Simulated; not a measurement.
All-electron atom: the rubidium ion Rb5+ in [Ar] 3d10 4s2 4p1 4f1 (not the ground configuration). Method: scalar-relativistic Kohn-Sham, TASK exchange with Perdew-Wang LDA correlation, spin-unpolarised, spherical densities, finite nucleus; meta-GGA in the generalised Kohn-Sham scheme; Fermi nuclear charge, rms radius 4.2036 fm; computed with a radial shooting solver on a logarithmic mesh with Libxc functionals.

Normalised radial functions P(r) = r R(r), r in bohr:

r             3d       4p
0.003642  0.0001   0.0034
0.004819  0.0001   0.0056
0.006377  0.0002   0.0093
0.008437  0.0006   0.0154
0.01116   0.0012   0.0251
0.01477   0.0027   0.0405
0.01954   0.0058   0.0640
0.02586   0.0123   0.0983
0.03421   0.0256   0.1453
0.04527   0.0519   0.2038
0.0599    0.1015   0.2657
0.07925   0.1897   0.3112
0.1049    0.3348   0.3072
0.1387    0.5499   0.2148
0.1836    0.8263   0.0156
0.2429    1.1176  -0.2506
0.3214    1.3372  -0.4664
0.4252    1.3826  -0.4738
0.5626    1.2079  -0.1865
0.7444    0.8691   0.3058
0.985     0.4978   0.7690
1.303     0.2181   0.9607
1.724     0.0691   0.7790
2.282     0.0131   0.4096
3.019     0.0012   0.1327
3.994     0.0000   0.0237
5.285     0.0000   0.0019
6.993     0.0000   0.0001
9.252     0.0000   0.0000

3d: eigenvalue -185.37 eV, 0 radial nodes, <r> = 0.518 bohr, 90 % of the charge inside 0.840 bohr. 4p: eigenvalue -79.686 eV, 2 radial nodes at r = 0.187, 0.630 bohr, <r> = 1.43 bohr, 90 % of the charge inside 2.08 bohr.

Empty levels of this run are not shown, since the potential may be unsettled where no density lies.

Time and hardware: the calculation behind this took 0.13 s of wall time on one thread (processor not recorded).
